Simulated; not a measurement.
Total energies of WS2(SMe)2 (C₂H₆S₄W) from the program at PBE0-D4/def2-TZVP, gas phase (1 Eh = 27.2114 eV = 2625.5 kJ/mol). The reference geometry is relaxed at PBE-D4/def2-SVP.

```xyz
13

W    -1.429   -0.018   -0.903
S     0.013    0.559   -2.398
S    -3.427   -0.172   -1.669
S    -1.484    1.615    0.746
C     0.286    2.053    1.009
H     0.867    1.180    1.360
H     0.303    2.835    1.793
H     0.721    2.443    0.070
S    -0.859   -2.123   -0.104
C     0.979   -2.086    0.004
H     1.411   -1.979   -1.010
H     1.288   -3.049    0.454
H     1.331   -1.258    0.648
```

```json
{"state": "charge 0 singlet", "geometry": "reference", "energy (Eh)": "-1739.30870"}
{"state": "charge 1 doublet", "geometry": "reference", "energy (Eh)": "-1738.98858"}
{"state": "charge 1 doublet", "geometry": "relaxed at PBE-D4/def2-SVP", "energy (Eh)": "-1738.99534"}
```

In the def2 sets W takes a core potential; there is no spin–orbit coupling.

Task: Work out the vertical ionisation energy to the doublet.

Result: E(charge 1 doublet) − E(charge 0 singlet) = -1738.98858 − (-1739.30870) = 0.32012 Eh = 8.71 eV. For comparison, −ε of the highest occupied level is 7.15 eV at this level, 1.56 eV less.

Task: How much does the charge 1 doublet relax, and what is the adiabatic ionisation energy?

Result: Relaxation: -1738.98858 − (-1738.99534) = 0.00676 Eh = 0.18 eV. Adiabatic ionisation energy: 0.31336 Eh = 8.53 eV, without zero-point energy. 

The restricted singlet is unstable towards broken spin symmetry in Hartree–Fock (as tested in another run); at PBE0-D4/def2-TZVP this wasn't settled.

Time and hardware: 3 timed runs behind this (PBE0-D4/def2-TZVP single point; inputs of 13 atoms) took 5 to 11 s of wall time each, on one NVIDIA H100 GPU, with 2 threads of AMD EPYC 7R13. Launch command: `dft run in.yaml --threads 2 --pin off --events-out ev --progress --plain --max-ram 32768MiB --backend cuda --devices 0, --max-vram 18GiB`. The hosts and some GPUs were shared, so the times are rough. The program was a development build.
